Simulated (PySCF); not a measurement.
Sb(Me)2(TeH) (C₂H₇SbTe), SMILES [CH3][Sb]([CH3])[TeH]. The structure is a stationary point at PBE0-D3(BJ)/def2-SVP. The structure was generated by enumeration; whether it is a known compound was not checked. The def2 effective core potentials stand for the cores of Sb, Te; spin–orbit coupling is left out.

Computed equilibrium geometry at PBE0-D3(BJ)/def2-SVP (PySCF confirms it by a frequency run) as bond lengths and angles, and its point group:
point group Cs.
Atoms: Sb1 C2 H3 H4 H5 C6 H7 H8 H9 Te10 H11. Bonds (Å): Sb1–C2 2.173, Sb1–C6 2.173, Sb1–Te10 2.779, C2–H3 1.099, C2–H4 1.101, C2–H5 1.099, C6–H7 1.099, C6–H8 1.099, C6–H9 1.101, Te10–H11 1.665. Bond angles (°): C2–Sb1–C6 93.8, C2–Sb1–Te10 95.5, C6–Sb1–Te10 95.5, Sb1–C2–H3 109.3, Sb1–C2–H4 108.7, Sb1–C2–H5 110.8, H3–C2–H4 109.2, H3–C2–H5 109.4, H4–C2–H5 109.3, Sb1–C6–H7 109.3, Sb1–C6–H8 110.8, Sb1–C6–H9 108.7, H7–C6–H8 109.4, H7–C6–H9 109.2, H8–C6–H9 109.3, Sb1–Te10–H11 91.4.
